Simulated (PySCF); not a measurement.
## `C[AsH2]`, CH$_{5}$As: shieldings with and without spin–orbit coupling

Bonds (- single, = double, # triple, : aromatic): C1-As2 1.973 Å. C1 carries H3, H4, H5; As2 carries H6, H7.

[PySCF 2.14.0: GIAO shieldings; PBE0/pcJ-1 (dyall-v2z on As), isolated molecule, Gaussian nuclear model, PBE0-D3(BJ)/def2-SVP geometry]

Equivalent atoms are averaged.

Isotropic shieldings, without relativity:
```json
{"atoms": "As2", "σ (ppm)": "1721"}
{"atoms": "C1", "σ (ppm)": "187.2"}
{"atoms": "H3/H4/H5", "σ (ppm)": "30.51"}
{"atoms": "H6/H7", "σ (ppm)": "28.21"}
```

Task: How do these values change with scalar relativity and with spin–orbit coupling?

Result: 
```tsv
atoms	place against the nearest atom past Zn	scalar change	spin change	σ, full (ppm)
As2	itself	0	+217	1938
C1	bonded	-1.3	+5.9	191.8
H3/H4/H5	2 bonds away	-0.03	-0.14	30.34
H6/H7	bonded	-0.06	+1.15	29.30
```

Scalar change: spin-free X2C less non-relativistic. Spin change: spin–orbit X2C less spin-free X2C; at a heavy nucleus it also holds the spin-dependent field terms, which shield all compounds of the element alike (a few ppm at F already). Among H and C the largest spin change is at C1 (bonded): shielded by 5.9 ppm, so its chemical shift falls against a spin-free estimate.

Task: How much does spin–orbit coupling lower the total energy, and what happens to the HOMO–LUMO gap?

Result: With screened-nuclear spin–orbit coupling the energy falls by 1.4 eV, nearly all of it in the cores of the heavy atoms; the gap goes from 7.85 to 7.84 eV.

Cost: 3 timed runs behind this (PBE0/pcJ-1 As:dyall-v2z NMR shielding; inputs of 7 atoms) took 8.9 to 33 s of wall time each, on one thread of Arm Neoverse V2. The hosts were shared with other jobs.
